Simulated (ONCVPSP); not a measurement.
**Varying the ONCV potential for americium (Am)**

Base potential:

americium (Am), optimised norm-conserving Vanderbilt (ONCV), made with ONCVPSP 4.0.1 (PBE, scalar-relativistic). Core [Xe] 4f14 5d10, reference 5f6.5 6s2 6p6 6d0.5 7s2. Waves: 6s+7s: rc 2.20 bohr, ncon 4, nbas 7, qcut 6.6 1/bohr, 2 projectors; 6p: rc 1.85 bohr, ncon 4, nbas 8, qcut 4.4 1/bohr, 1 projector; 6d: rc 2.90 bohr, ncon 3, nbas 7, qcut 3.6 1/bohr, 1 projector; 5f: rc 1.50 bohr, ncon 3, nbas 8, qcut 9.3 1/bohr, 1 projector. Local part: polynomial inside 1.15 bohr (lpopt 4, dvloc0 0 Ha). Core correction: none.

Cutoffs, loose and tight: the cutoffs (Ha) at which the residual kinetic energy of the hardest occupied pseudo-wave falls to 1 and 0.1 mHa per electron. They do not see the model core or the augmentation charge, which bear on the density cutoff. Test errors are all-electron minus pseudo excitation energies from the reference, over the configurations 5f7 6s2 6p6 6d0 7s2; 5f7 6s2 6p6 6d0 7s1; 5f7 6s2 6p6 6d0 7s0; 5f7 6s2 6p6 6d1 7s0. A dash means not determined; rows that change the core or the reference have their own tests.

A true bound ghost makes a file unfit for plane-wave use even where its test errors are small: the radial tests pick states by their node count and pass the ghost by.

```tsv
change	outcome	cutoff, loose	cutoff, tight	bound ghosts	GHOST(+) flags above zero	largest test error (meV)
base	generated	39 Ha	58 Ha	s, p	d	+5.3
d: rc 2.04	generated	39 Ha	58 Ha	s, p	none	+6.3
d: rc 2.28	generated	39 Ha	58 Ha	s, p	d	+6.4
d: rc 2.58	generated	39 Ha	58 Ha	s, p	d	+6.2
d: rc 2.86	generated	39 Ha	58 Ha	s, p	d	+5.4
d: rc 3.1	generated	39 Ha	58 Ha	s, p	d	+6.0
d: rc 3.46	generated	39 Ha	58 Ha	s, p	d	+9.4
d: rc 3.72	generated	39 Ha	58 Ha	s, p	d	+12
d: rc 4.22	generated	39 Ha	58 Ha	s, p	d	+19
```

(1) What comes out with this change to the base: d: rc 3.98?

Answers

(1) outcome: generated; cutoff, loose: 39 Ha; cutoff, tight: 58 Ha; bound ghosts: s, p; GHOST(+) flags above zero: d; largest test error (meV): +16.

Reading the sweep of the d radius (base included, trends over the rows without a ghost): Bound ghosts are found at 2.04, 2.28, 2.58, 2.86, 2.9, 3.1, 3.46, 3.72, 3.98, 4.22 bohr. Every judged row has one, so this setting neither creates nor removes them.

Time and hardware: 10 timed runs behind this took 4 to 4.8 s of wall time each (median 4.3 s), on one thread (processor not recorded).
